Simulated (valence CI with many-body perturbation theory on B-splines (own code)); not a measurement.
## Questions on Fm37+

Computed by valence CI with perturbative core correlation (CI+MBPT): three valence electrons over a frozen Dirac-Fock core [Kr] 4d10 4f14, a basis of 9 s, 9 p, 8 d, 6 f, 3 g, 1 h functions for each j, with the one-electron correlation potential Σ1, the two-electron term Σ2, the three-electron term Σ3, Breit, model QED; selected CI, second order for the rest, scaled by the run's own slope (own B-spline code, finite nucleus).

No measured spectrum was set against this ion. As an estimate, large intervals hold to a few tenths of a per cent, small ones and those within an open d or f shell to about a per cent. The list stops below the first excitations out of the core.

Levels are named by their leading jj configuration (3d3/2^4 stands for four electrons in 3d with j = 3/2), which in mixed levels can hold well under half, so a name can repeat and another be missing.

Rates and lifetimes use the calculated energies. Strong lines usually hold to 10 to 20 %, long lifetimes can be off by a factor of two.

(1) What is the ground level?

(2) What is the ionisation energy?

(3) Among levels below 2063700 cm⁻¹, which E1 lines absorb most strongly from the ground level?

(4) How well does LS coupling describe the low levels?

(5) Name the longest-lived excited levels whose lifetime is computed, and their main decay.

(6) Where does the other parity begin?

Answers

(1) (5s^2 5p1/2) J=1/2, composition 100 % 5s2 5p 2P°, g = 0.661.

(2) 1431.7 eV; NIST lists 1420 ± 70 eV (theoretical).

(3) to (5s 5p1/2 5p3/2) J=3/2 at 5.756 nm, f = 0.798; to (5s 5p1/2 5p3/2) J=1/2 at 5.737 nm, f = 0.624; to (5s 5p1/2^2) J=1/2 at 14.63 nm, f = 0.128.

(4) Among the lowest 7 levels the leading LS term, summed over configurations, holds 76 % on average. For single configurations the figures are 76 % in LS and 99 % in jj coupling. Terms mix most in the J = 1/2 level at 683660 cm⁻¹, where the leading one holds 52 %.

(5) (5s^2 5p3/2) J=3/2 at 1019000 cm⁻¹ lives 43.6 ns, mostly by E1 to (5s 5p1/2^2) J=1/2.

(6) At (5s 5p1/2^2) J=1/2, 683660 cm⁻¹.

The run behind this took 75 s of wall time on one thread of Arm Neoverse V2. The host was shared with other jobs.
